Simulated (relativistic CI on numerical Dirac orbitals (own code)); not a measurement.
**Electric-dipole transitions in Sg³⁹⁺**

Calculated at this level of theory: Dirac-Coulomb-Breit CI, KLI orbitals optimised for each configuration, model QED, unscaled Slater integrals (own radial code, finite nucleus).

CI space (outside the closed core [Kr] 4d10): 4f¹⁴5s²5p⁵, 4f¹⁴5s5p⁶, 4f¹⁴5s²5p⁴5d, 4f¹⁴5s²5p⁴5f, 4f¹⁴5s5p⁵5d, 4f¹⁴5s²5p⁴5g, 4f¹⁴5s5p⁵5f, 4f¹³5s²5p⁶, 4f¹⁴5s²5p³5d5f, 4f¹⁴5s5p⁵5g, 4f¹⁴5p⁶5d, 4f¹⁴5s²5p⁴6s, 4f¹⁴5s5p⁴5d², 4f¹⁴5s²5p⁴6p, 4f¹⁴5p⁶5f, 4f¹⁴5s²5p³5f6s, 4f¹⁴5p⁶6s, 4f¹⁴5s5p⁴5d6s, 4f¹⁴5s²5p⁴6d, 4f¹⁴5s5p⁵6s, 4f¹³5s²5p⁵5d, 4f¹⁴5s²5p³5f5g, 4f¹⁴5p⁶5g, 4f¹⁴5s5p⁴5d5g, 4f¹⁴5p⁵5d², 4f¹⁴5p⁴5d³, 4f¹⁴5p⁴5d²5f, 4f¹⁴5p⁴5d²5g, 4f¹⁴5s²5p³5d6s, 4f¹⁴5s²5p²5d²6s, 4f¹⁴5s²5p²5d5f6s, 4f¹⁴5s5p³5d²6s, 4f¹⁴5s²5p²5d5g6s, 4f¹⁴5s5p³5d5f6s, 4f¹⁴5s²5p³6s², 4f¹⁴5s²5p²5d6s², 4f¹⁴5s²5p²5f6s², 4f¹⁴5s5p³5d6s², 4f¹⁴5s²5p²5g6s², 4f¹⁴5s5p³5f6s². Double excitations out of closed p, d and f shells are left out; levels of such configurations are missing from the list, as are those of other unlisted configurations, and high levels can miss mixing partners. These lack a partner that the ground configuration has and come out too high: 4f¹³5s²5p⁶, 4f¹⁴5s²5p⁴6s, 4f¹⁴5s²5p⁴6p, 4f¹⁴5s²5p⁴6d, 4f¹³5s²5p⁵5d.

```csv
λ vac (Å),Lower,Upper,A (s⁻¹),E lower (eV),E upper (eV)
28.116,4f¹⁴5s²5p⁵ ²P°3/2 [1],4f¹⁴5s²5p⁴6s ²P3/2 [48],5.16e+12,0.000,440.977
36.764,4f¹⁴5s²5p⁵ ²P°3/2 [1],4f¹⁴5s²5p⁴5d ²P3/2 [21],5.20e+12,0.000,337.239
36.782,4f¹⁴5s²5p⁵ ²P°3/2 [1],4f¹⁴5s²5p⁴5d ²S1/2 [20],7.33e+12,0.000,337.074
36.817,4f¹⁴5s²5p⁵ ²P°3/2 [1],4f¹⁴5s²5p⁴5d ²D5/2 [19],5.39e+12,0.000,336.761
36.969,4f¹⁴5s²5p⁴5f ²F°5/2 [35],4f¹⁴5s²5p³5d5f ²G7/2 [397],4.95e+12,374.513,709.890
36.975,4f¹⁴5s²5p⁴5f ⁴F°7/2 [30],4f¹⁴5s²5p³5d5f ²H9/2 [365],4.56e+12,366.096,701.419
36.983,4f¹⁴5s²5p⁴5f ²G°9/2 [34],4f¹⁴5s²5p³5d5f ⁴H11/2 [394],3.30e+12,373.528,708.771
37.011,4f¹⁴5s²5p⁴5f ²G°9/2 [32],4f¹⁴5s²5p³5d5f ²H11/2 [374],4.29e+12,368.484,703.477
37.033,4f¹⁴5s²5p⁵ ²P°1/2 [10],4f¹⁴5s²5p⁴5d ²D3/2 [71],4.09e+12,178.562,513.353
37.104,4f¹⁴5s²5p⁴5f ⁴G°11/2 [36],4f¹⁴5s²5p³5d5f ⁴H13/2 [395],4.37e+12,374.754,708.907
41.761,4f¹⁴5s²5p⁴5d ⁴F9/2 [8],4f¹⁴5s5p⁵5d ²F°7/2 [56],2.13e+12,174.192,471.080
41.898,4f¹⁴5s²5p⁴5d ²F7/2 [5],4f¹⁴5s5p⁵5d ²F°5/2 [49],2.54e+12,146.149,442.071
42.759,4f¹⁴5s²5p⁴5d ²D5/2 [11],4f¹⁴5s5p⁵5d ²D°5/2 [57],2.34e+12,184.820,474.781
43.351,4f¹⁴5s²5p⁴5d ⁴D5/2 [3],4f¹⁴5s5p⁵5d ⁴D°5/2 [44],1.39e+12,144.616,430.615
43.503,4f¹⁴5s²5p⁴5d ²F7/2 [5],4f¹⁴5s5p⁵5d ⁴F°7/2 [45],1.60e+12,146.149,431.153
44.189,4f¹⁴5s²5p⁴5d ⁴F9/2 [8],4f¹⁴5s5p⁵5d ⁴F°9/2 [52],1.46e+12,174.192,454.771
55.516,4f¹⁴5s²5p⁴5d ²G7/2 [18],4f¹⁴5s²5p⁴5f ²H°9/2 [113],1.27e+12,324.478,547.811
55.765,4f¹⁴5s²5p⁴5d ²F7/2 [5],4f¹⁴5s²5p⁴5f ²G°9/2 [32],1.27e+12,146.149,368.484
55.980,4f¹⁴5s²5p⁴5d ⁴D5/2 [3],4f¹⁴5s²5p⁴5f ⁴F°7/2 [30],8.17e+11,144.616,366.096
56.116,4f¹⁴5s²5p⁴5d ²D3/2 [6],4f¹⁴5s²5p⁴5f ²F°5/2 [35],8.96e+11,153.571,374.513
60.749,4f¹⁴5s²5p⁴5f ²G°9/2 [32],4f¹⁴5s²5p³5d5f ²H11/2 [168],1.47e+12,368.484,572.576
61.326,4f¹⁴5s²5p⁴5d ⁴D7/2 [22],4f¹⁴5s²5p⁴5f ⁴F°9/2 [122],1.15e+12,349.588,551.761
61.772,4f¹⁴5s²5p⁴5d ²G9/2 [25],4f¹⁴5s²5p⁴5f ²H°11/2 [132],1.04e+12,354.422,555.133
61.818,4f¹⁴5s²5p⁴5d ⁴F9/2 [8],4f¹⁴5s²5p⁴5f ⁴G°11/2 [36],1.07e+12,174.192,374.754
61.908,4f¹⁴5s²5p⁴5d ²F7/2 [7],4f¹⁴5s²5p⁴5f ²G°9/2 [34],8.77e+11,173.257,373.528
62.023,4f¹⁴5s²5p⁴5d ²D5/2 [11],4f¹⁴5s²5p⁴5f ²F°7/2 [41],7.56e+11,184.820,384.719
63.136,4f¹⁴5s²5p⁴5f ⁴G°11/2 [36],4f¹⁴5s²5p³5d5f ²I13/2 [166],1.61e+12,374.754,571.130
63.634,4f¹⁴5s²5p⁵ ²P°1/2 [10],4f¹⁴5s²5p⁴5d ²D3/2 [33],1.76e+12,178.562,373.400
64.119,4f¹⁴5s²5p⁵ ²P°3/2 [1],4f¹⁴5s²5p⁴5d ²D5/2 [13],1.55e+12,0.000,193.365
65.277,4f¹⁴5s²5p⁵ ²P°3/2 [1],4f¹⁴5s²5p⁴5d ²P3/2 [12],1.10e+12,0.000,189.936
```

Terms are leading LS components. Brackets give the number of a level in order of energy, since labels repeat. The list gives strong lines, with weight on those to low levels, without lines whose two gauges differ by over a factor of 2.5, among the lowest 400 of 8548 levels, so that lines to higher ones, which can be the strongest, are missing. Levels whose partners in the same complex of configurations lie outside the list can be far off, and so can their lines. Rates are taken at the computed energies, electric ones in the length gauge.

At this charge energies of transitions that change n are usually good to better than 1 %, and those within a shell (Δn = 0) to a few per cent.

Problem. From the table, what is the radiative lifetime of 4f¹⁴5s²5p⁴6s ²P3/2?

Solution. The listed rates from this level add up to about 5.16e+12 s⁻¹, 100 % of its decay; with all channels τ = 1.94e-13 s.

LS names give the leading component of a level, which can be under half, so a name can repeat, a term be missing and a line seem to break the LS rules.

Time and hardware: the run behind this took 12 s of wall time on one thread of Intel Xeon 6975P-C (Granite Rapids). The host was shared, so the time is rough.
